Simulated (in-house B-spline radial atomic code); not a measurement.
A calculation on Fm: its settings, and results tabulated from the run. Computed with an all-electron radial atomic-structure program (B-spline basis): Dirac-Hartree-Fock, average of configuration, Fermi nucleus of rms radius 5.88517 fm, inside a hard spherical wall at 5.59 bohr.

Command:
```bash
python run_scf.py task.json out
```
Settings (nuclear radius in fm, mass in u):
```
Z                100
configuration    [Rn] 5f12 7s2
hamiltonian      dirac
method           hf
spin_polarised   False
nucleus          fermi
rms_radius       5.88517
atomic_mass      257.09511
speed_of_light   137.035999084
wall_radius      5.59
```

Output (hartree, bohr):
```
 radial grid: 62 intervals, B-splines of order 8, outer radius 5.59 bohr

 iter        energy (Eh)    residual
    1      -34860.212639    2.43e+00
    2      -34862.206720    2.41e-01
    3      -34863.430470    6.27e-02
    4      -34863.496423    2.99e-02
    5      -34863.497868    1.01e-02
    6      -34863.498795    4.62e-03
    7      -34863.499611    1.24e-03
    8      -34863.499663    1.19e-04
    9      -34863.499663    1.56e-05
   10      -34863.499663    1.27e-06
   11      -34863.499663    7.36e-08

 total energy                    -34863.49966
 kinetic                           44835.4912
 electron-nucleus                 -92027.3995
 electron-electron                 12328.4087

 first-order corrections (not in the total)
   Gaunt                            57.2158
   retardation                      -5.9643
   frequency dependence             -1.5070
   self-energy                      49.2247
   Uehling                         -14.0840
   Wichmann-Kroll                    0.8180

 orbital      occ     eigenvalue          <r>       <r^2>       <1/r>       <r^4>       r_max    small
 1s1/2      2.000     -5256.1975    0.0120051 0.000205095     143.397 1.24185e-07    0.006923  1.55e-01
 2s1/2      2.000     -1021.6810     0.049463  0.00297527     37.0064 1.60817e-05     0.04252  3.72e-02
 2p1/2      2.000      -987.3280    0.0395656  0.00201039      37.002 8.96278e-06     0.02957  3.74e-02
 2p3/2      4.000      -772.2727     0.050912  0.00316337     25.1067 1.97528e-05     0.03957  3.05e-02
 3s1/2      2.000      -267.9011     0.129297   0.0193117     13.3216 0.000570014      0.1206  1.29e-02
 3p1/2      2.000      -252.1658     0.120911   0.0172078     13.2318 0.000476645      0.1111  1.29e-02
 3p3/2      4.000      -201.0916     0.141127   0.0232017     10.0834 0.000845692      0.1306  1.09e-02
 3d3/2      4.000      -176.8092     0.121265   0.0172699     9.96577 0.000526449     0.09991  1.07e-02
 3d5/2      6.000      -167.0616     0.127083   0.0188397     9.38957 0.000615909       0.105  1.02e-02
 4s1/2      2.000       -73.1408      0.27902   0.0880313     5.70095   0.0110759      0.2675  4.82e-03
 4p1/2      2.000       -65.8057     0.276137    0.086936     5.59265   0.0110499      0.2629  4.73e-03
 4p3/2      4.000       -51.7824     0.313615    0.111787     4.54469   0.0181486      0.2992  3.99e-03
 4d3/2      4.000       -40.2534     0.307558    0.108968     4.36457   0.0181697      0.2861  3.76e-03
 4d5/2      6.000       -37.7490     0.318464    0.116597     4.16176   0.0207226      0.2963  3.58e-03
 5s1/2      2.000       -17.3197     0.571557    0.365211     2.55477    0.186453      0.5461  1.62e-03
 5p1/2      2.000       -14.2204     0.589481    0.390314     2.44247    0.217007      0.5575  1.52e-03
 5p3/2      4.000       -10.6253     0.667772    0.500615     2.05058    0.357996      0.6289  1.25e-03
 4f5/2      6.000       -22.5558     0.301657    0.105666     3.91127   0.0193315      0.2478  3.21e-03
 4f7/2      8.000       -21.8678      0.30687    0.109192     3.83535   0.0205675      0.2522  3.14e-03
 5d3/2      4.000        -6.0158     0.732906    0.610708     1.82713     0.56602      0.6666  1.03e-03
 5d5/2      6.000        -5.4655     0.760627    0.657675     1.74562    0.658101      0.6898  9.64e-04
 6s1/2      2.000        -2.5313      1.27387      1.8202     1.05839     4.85655       1.154  3.90e-04
 6p1/2      2.000        -1.5214      1.41452     2.26303    0.944323     7.83348       1.247  3.17e-04
 6p3/2      4.000        -0.9264      1.71318     3.33515    0.754564     17.4261       1.468  2.11e-04
 5f5/2      5.143        -0.3986      1.07784     1.42675     1.23962     4.47336      0.8169  5.24e-04
 5f7/2      6.857        -0.3187      1.12166     1.55873     1.19608     5.51416      0.8347  4.93e-04
 7s1/2      2.000        -0.0949      3.17018     10.8503     0.38291     147.414       3.098  5.49e-05
```

Run time, properties included: 1.1 s on 1 thread of Arm Neoverse V2, on a shared host.

For the Dirac Hamiltonian the kinetic term is c α·p + (β - 1)c².
